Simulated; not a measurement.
Values are calculated unless marked as measured or tabulated.
Exchange energies: the exact (Fock) value of the Kohn-Sham orbitals and density-functional approximations, in hartree. Species: Ra [Rn] 7s2; Be [He] 2s2. Level of theory: non-relativistic Kohn-Sham, LDA (Slater exchange, Perdew-Wang correlation), spin-polarised, spherical densities, point nucleus (a radial shooting solver on a logarithmic mesh with Libxc functionals). Every spin shell is full or empty, so the densities are truly spherical. Functionals are evaluated on that one density, not self-consistently.

| functional | Ra | Be |
|---|---|---|
| exact | -401.209 | -2.63650 |
| LDA | -386.45 | -2.2903 |
| PBE | -399.72 | -2.6111 |
| revPBE | -400.03 | -2.6449 |
| RPBE | -400.15 | -2.6546 |
| PW91 | -401.25 | -2.6202 |
| PW86 | -399.39 | -2.6566 |
| G96 | -402.95 | -2.6318 |
| revTPSS | -397.47 | -2.6446 |
| MS2 | -398.38 | -2.6526 |

Run times: of two timed runs behind this, the shorter took 0.13 s of wall time and the longer 0.43 s, on one thread (processor not recorded).
